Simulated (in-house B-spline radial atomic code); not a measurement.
## Two electrons outside the [Xe] 4f14 5d10 core: Fr VIII (Fr7+)

Computed with an all-electron radial atomic-structure program (B-spline basis): configuration interaction (CI) of the two valence electrons in the field of the frozen Dirac-Fock core, alone and with many-body perturbation theory for the core (screened one- and two-electron correlation potentials), Breit and QED terms; no-pair Dirac Hamiltonian, finite nucleus. Labels give the configuration (outer n counted up each series) and the leading LS term, or the jj pair where no LS term holds 70 %.

Excitation energies (cm⁻¹):

| level | purity of the LS term | CI alone | CI + MBPT + Breit + QED | Landé g of the LS mixture |
| --- | --- | --- | --- | --- |
| 6s2 1S0 | 0.999 | 0 | 0 | - |
| 6s6p 3P°0 | 1.0 | 104340 | 111245 | - |
| 6s6p 3P°1 | 0.848 | 114316 | 119882 | 1.43 |
| 6s6p 3P°2 | 1.0 | ? | ? | ? |
| 6s6p 1P°1 | 0.846 | ? | ? | ? |
| 6p2 3P0 | 0.766 | 254779 | 257902 | - |

Where does 6s6p 3P°2 lie?

162732 cm⁻¹ in CI alone and 171224 cm⁻¹ with all corrections; g = 1.50.

Where does 6s6p 1P°1 lie?

194543 cm⁻¹ in CI alone and 195230 cm⁻¹ with all corrections; g = 1.08.

What is the first ionisation energy?

108.26 eV to the 6s1/2 state of the next ion (106.12 eV from CI alone). NIST lists 106 ± 2.1 eV (tabulated theory).

Some electric-dipole lines (reduced elements in atomic units, length form; vacuum wavelengths from the computed energies):

```csv
upper,lower,D bare (size),D with core polarisation (size),λ (nm),A (s⁻¹)
6s6p 3P°1,6s2 1S0,0.839,0.676,83.415,5.3e+08
6p2 3P0,6s6p 3P°1,1.34,1.09,72.453,6.3e+09
```

Weak lines are less accurate than strong ones.

Time and hardware: the calculation behind this took 2.6 min of wall time on one thread (processor not recorded).
